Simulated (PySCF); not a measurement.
WF6 (singlet state).
SMILES: `[F][W]([F])([F])([F])([F])[F]`

The closed-shell ground state was solved at several levels (PySCF, density fitting, gas phase). Geometry: PBE0-D3(BJ)/def2-SVP; no solvent, vibrations or thermal averaging. Atoms past krypton carry effective core potentials; spin–orbit coupling is left out. The dipole stays under 0.02 D at every level.

| level | basis functions | total energy (Eh) | HOMO (eV) | LUMO (eV) | gap (eV) |
| --- | --- | --- | --- | --- | --- |
| CAM-B3LYP/def2-SVPD | 173 | -665.8205 | -14.50 | -3.84 | 10.66 |
| KT2/pcSseg-1 (def2-TZVP on W) | 142 | -674.3933 | -10.88 | -5.48 | 5.40 |

Estimate the row for PBE0/pcSseg-1 (def2-TZVP on W), a basis of 142 functions; the other rows only guide the guess.

Total energy -665.8325 Eh, HOMO -12.87 eV, LUMO -4.78 eV, gap 8.09 eV.

Over all these levels, which gives the widest orbital gap and which the narrowest?

CAM-B3LYP/def2-SVPD (range-separated hybrid) has the widest, 10.66 eV, and KT2/pcSseg-1 (def2-TZVP on W) (GGA) the narrowest, 5.40 eV. Functional and basis both differ between the two, so the spread mixes both effects.

Wall times with 7 atoms in the input: PBE0/pcSseg-1 W:def2-TZVP NMR shielding, 11 s; KT2/pcSseg-1 W:def2-TZVP NMR shielding, 14 s; TDDFT CAM-B3LYP/def2-SVPD, 21 s. They ran on one thread (processor not recorded). Each time covers all that its run computed.
